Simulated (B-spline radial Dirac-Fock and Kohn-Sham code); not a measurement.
## Run log: Np

ΔSCF core binding energies without Breit or QED terms, calculated with a B-spline atomic structure program. Keys: rel is the Hamiltonian (dirac, or spin-free x2c and nr, where L3 and M5 stand for the whole 2p and 3d shells), method is hf or an exchange,correlation pair (spin-unpolarised, also for the hole states), nuc the nuclear model, radius_factor scales its radius, rmax is the box in bohr, h the logarithmic mesh step, order the B-spline order, points the quadrature points per cell, c_factor scales the speed of light, and damp, ndamp, maxit and tol steer the iteration. The run stops when the commutator error falls below 10·tol·max(1, Z/10), or the numerical noise floor, and the energy has settled to about 1e-8 Ha; the virial ratio is −V/T.

Input (task.json):

```json
{"items": [{"Z": 93, "q": 0, "cfg": [[1, 0, 2], [2, 0, 2], [2, 1, 6], [3, 0, 2], [3, 1, 6], [3, 2, 10], [4, 0, 2], [4, 1, 6], [4, 2, 10], [4, 3, 14], [5, 0, 2], [5, 1, 6], [5, 2, 10], [5, 3, 4], [6, 0, 2], [6, 1, 6], [6, 2, 1], [7, 0, 2]], "A": 237, "rrms": 5.7436, "do": "settings", "holes": ["K", "L3", "M5"],
  "settings": [{"rel": "dirac", "method": "hf", "nuc": "fermi", "radius_factor": 1.0, "rmax": 45.0, "h": 0.3, "order": 8, "points": 10, "c_factor": 0.5016, "maxit": 89, "damp": 0.5, "ndamp": 3, "tol": 1e-08}]}]}
```

Command: `python xray2_run.py task.json out`

Ground-state iterations:

```
iter   energy (Ha)        error
   1   -34162.96307108  1.55e+01
   2   -34232.55723042  2.35e+00
   3   -34264.38633315  6.41e-01
   4   -34265.29923689  2.59e-01
   5   -34265.09251832  8.63e-02
   6   -34263.22376889  1.67e-01
   7   -34265.15992472  6.98e-02
   8   -34265.35192171  2.76e-02
   9   -34265.21979803  5.04e-02
  10   -34265.39746141  1.65e-02
  11   -34265.40992917  7.00e-03
  12   -34265.41324614  8.49e-04
  13   -34265.41330381  1.71e-05
  14   -34265.41330381  2.27e-05
  15   -34265.41330384  1.72e-06
  18   -34265.41330384  1.79e-07
```

The ground state converged in 18 iterations, with total energy -34265.41330 Ha, virial ratio 1.34220 and highest orbital energy -1.27 eV. ΔSCF binding energies: K (1s) 124051.8 eV, L3 (2p3/2) 18726.0 eV, M5 (3d5/2) 3405.8 eV.

Task: One setting is unsound. Which, and why?

Result: c_factor makes c so small that Zα exceeds 1, so any numbers that come out have no meaning. With the default settings (Dirac Hartree-Fock): The ground state converged in 12 iterations, with total energy -28846.81705 Ha, virial ratio 1.81349 and highest orbital energy -4.98 eV. ΔSCF binding energies: K (1s) 119434.3 eV, L3 (2p3/2) 17675.7 eV, M5 (3d5/2) 3678.6 eV.
